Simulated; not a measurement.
Consider the formal exchange of groups at the Si–C bond: `CO[Si@H](F)C#C[Si@@H](F)OC` + `CC[SiH2]F` → `CO[SiH](F)CC[SiH2]F` + `C#C[SiH](F)OC`.

Isolated molecules relaxed with PBE0-D4/def2-TZVP; ΔE leaves out vibrations. CCSD(T)/CBS is the MP2 limit (def2-TZVPP, def2-QZVPP) plus CCSD(T) − MP2 in def2-TZVPP, frozen cores. This one scheme is used for every species. Functionals use def2-TZVPP. B3LYP here is the variant with VWN-RPA as its local correlation; programs differ in this. Each species was taken in one conformer, which may not be the lowest.

CCSD(T)/CBS gives +10.7 kcal/mol.

Another level gave +11.2 kcal/mol. Which?
A. LDA (SPW92)/def2-TZVPP
B. B3LYP/def2-TZVPP
C. r2SCANh/def2-TZVPP
D. PBE0-D4/def2-TZVPP

C. r2SCANh 11.2, B3LYP 12.6, PBE0-D4 10.1, LDA (SPW92) 9.0 kcal/mol.

Largest T1 diagnostic among the species: 0.012.

Leaving LDA and LC-ωPBE aside and taking each functional with its dispersion term where it has one, the values, not all of them listed here, spread over 2.7 kcal/mol, from ωB97M-V to B2PLYP. LDA lies −2.5 kcal/mol from PBE without D4. In def2-TZVPP, CCSD(T) changes the Hartree–Fock value by −2.6 kcal/mol (the triples alone add −0.1 kcal/mol) and MP2 changes it by −2.0 kcal/mol. From BLYP to BHLYP (50 % exact exchange), in def2-TZVPP and without D4, ΔE moves by −0.8 kcal/mol.

CCSD(T)/CBS has its own doubt, a few kJ/mol and more with outer-core shells, so smaller differences from it don't rank the levels.

Wall times of runs on species here (11 to 18 atoms): PBE0-D4/def2-TZVPP single point (4 runs), 3 to 23 s each on 2 to 4 threads, plus one NVIDIA H100 GPU for 2 of the runs; PBE0-D4/def2-TZVP vibrational analysis (2 runs), 1.7 to 3.2 min each on 2 to 4 threads, plus one NVIDIA H100 GPU for one of the runs. They ran on AMD EPYC 7R13 or Arm Neoverse V1 (where recorded). Some hosts and some GPUs were shared, and the program was a development build.
